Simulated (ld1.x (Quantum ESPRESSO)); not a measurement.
## Building the PAW potential for dysprosium (Dy) (PBE, scalar-relativistic).

Dy (Z = 66), PAW, made with ld1.x (Quantum ESPRESSO) 7.5 (PBE, scalar-relativistic). Core [Kr] 4d10, reference 4f10 5s2 5p6 5d0 6s1 6p0 (charge +1). Waves: 5s (bound): rcut 1.70, rcutus 2.00 bohr; 6s (bound): rcut 1.70, rcutus 2.00 bohr; 5p (bound): rcut 2.75, rcutus 3.05 bohr; 6p (bound, empty): rcut 2.75, rcutus 3.05 bohr; 5d (bound, empty): rcut 2.30, rcutus 2.45 bohr; 5d channel at 4.8 Ry: rcut 2.30, rcutus 2.45 bohr; 4f (bound): rcut 1.00, rcutus 1.35 bohr; 4f channel at 4.25 Ry: rcut 1.00, rcutus 1.35 bohr. Local part: all-electron potential smoothed inside 2.80 bohr (lloc = -1). Core correction: Bessel-smoothed model core inside 0.65 bohr. Augmentation charge: PSQ, inside the norm-conserving radii.

All-electron outer shells of the reference configuration (PBE, scalar-relativistic, ld1.x):

| shell | level (eV) | outermost node (bohr) | outermost maximum (bohr) |
| --- | --- | --- | --- |
| 4p | -298.01 | 0.28 | 0.51 |
| 4d | -159.43 | 0.26 | 0.53 |
| 5s | -55.41 | 0.63 | 1.16 |
| 5p | -31.83 | 0.67 | 1.33 |
| 4f | -9.54 | – | 0.54 |
| 6s | -8.85 | 1.57 | 3.23 |
| 5d | -6.86 | 0.76 | 2.01 |
| 6p | -5.43 | 1.89 | 4.20 |

What the tests gave:

* Cutoffs needed: 100 Ry and 160 Ry (the cutoffs (Ry, on a coarse ladder) from which the occupation-weighted sum of valence levels, in a spherical-Bessel basis at the reference potential, stays within 10 and 1 mRy of its value at 400 Ry)
* Ghost test: no extra level below or beside the all-electron valence levels (s, p, d, f tested) (spherical-Bessel basis up to 400 Ry, 20 bohr box)
* Configuration tests: test run stopped at test 3 of 7 (negative rho)
* Lowest eigenvalue of the overlap operator: 0.09 (p channel)
* Density cutoff estimated by the generator: 547 Ry

Generation and tests took about 3.1 s on one core of a shared server CPU.
